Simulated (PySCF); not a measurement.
A side-by-side comparison of computed properties.

First species: C₄H₁₂BN.
SMILES: `C1(CC1)[N@H+](C)[BH3-]`

Second species: C4H12O2Si2.
Structure used (PBE0-D3(BJ)/def2-SVP), in Å, numbered top down from 1:
```
atom  x, y, z in Å
Si1    2.5927   -0.9222    0.9865
O2     1.3035   -0.5036    0.0185
C3     0.0422   -0.0850    0.4999
C4    -0.5817    0.8325   -0.5582
O5    -1.8216    1.3460   -0.1620
C6    -2.8920    0.4378   -0.2235
C7    -2.8441   -0.6257    0.8748
Si8   -1.1785   -1.5161    0.8299
H9     2.8888    0.1754    1.9606
H10    3.7491   -1.1402    0.0775
H11    2.3086   -2.1724    1.7586
H12    0.1442    0.5200    1.4248
H13    0.0917    1.6867   -0.7326
H14   -0.6618    0.2775   -1.5161
H15   -3.8069    1.0439   -0.1346
H16   -2.9186   -0.0482   -1.2210
H17   -3.6821   -1.3330    0.7620
H18   -2.9624   -0.1392    1.8578
H19   -0.8785   -2.2629    2.0901
H20   -1.1117   -2.4628   -0.3269
```

Levels: CAM-B3LYP/def2-SVPD for HOMO energy, LUMO energy, HOMO–LUMO gap and static isotropic polarisability; TDDFT CAM-B3LYP/def2-SVPD for lowest singlet excitation; TDA CAM-B3LYP/def2-SVPD for lowest triplet excitation (Tamm–Dancoff); ΔSCF CAM-B3LYP/def2-SVPD for vertical ionisation energy. Geometries: PBE0-D3(BJ)/def2-SVP. All species are isolated and taken at one optimised geometry, non-relativistic unless stated. Electronic properties by PySCF.

The conformers computed, where there is a choice (atom-mapped SMILES and torsion angles):
- `[BH3-:1][N@@H+:2]([CH3:3])[CH:4]1[CH2:5][CH2:6]1`: B1–N2–C4–C5 157°

The conformers of `[SiH3]O[C@H]1COCC[SiH2]1` aren't listed.

Values for the first species:

```
HOMO energy                              : -9.04 eV
LUMO energy                              : 0.92 eV
HOMO–LUMO gap                            : 9.96 eV
Lowest singlet excitation                : 7.18 eV
Lowest triplet excitation (Tamm–Dancoff) : 7.06 eV
Static isotropic polarisability          : 73.5 au
Vertical ionisation energy               : 10.07 eV
```

(1) Estimate the same properties for the second species, and the change in each.

Answers

(1) 
```tsv
property	first	second	second less first
HOMO energy	-9.04 eV	-8.59 eV	+0.45 eV
LUMO energy	0.92 eV	0.94 eV	+0.02 eV
HOMO–LUMO gap	9.96 eV	9.53 eV	-0.43 eV
lowest singlet excitation	7.18 eV	6.40 eV	-0.78 eV
lowest triplet excitation (Tamm–Dancoff)	7.06 eV	6.08 eV	-0.98 eV
static isotropic polarisability	73.5 au	106.2 au	+32.7 au
vertical ionisation energy	10.07 eV	9.20 eV	-0.87 eV
```

On the first: The vertical singlet–triplet gap S1 − T1 is 0.12 eV (TDDFT singlet less Tamm–Dancoff triplet; S1: HOMO→LUMO, weight 0.78; T1: HOMO→LUMO, weight 0.72). The principal polarisabilities are 65.1, 74.6 and 80.8 au; their mean is the isotropic value.

On the second: The polarisability is 15.74 Å³ as a volume (1 au = 0.148185 Å³), or 1.33 au for each of the 80 electrons. The principal polarisabilities are 91.9, 103.5 and 123.2 au; their mean is the isotropic value.

Of two timed runs behind this (TDDFT CAM-B3LYP/def2-SVPD; inputs of 18 to 20 atoms), the shorter took 4.9 min of wall time and the longer 9.9 min, on one thread of Arm Neoverse N1 (where recorded). Some hosts were shared with other jobs, which can slow a run.
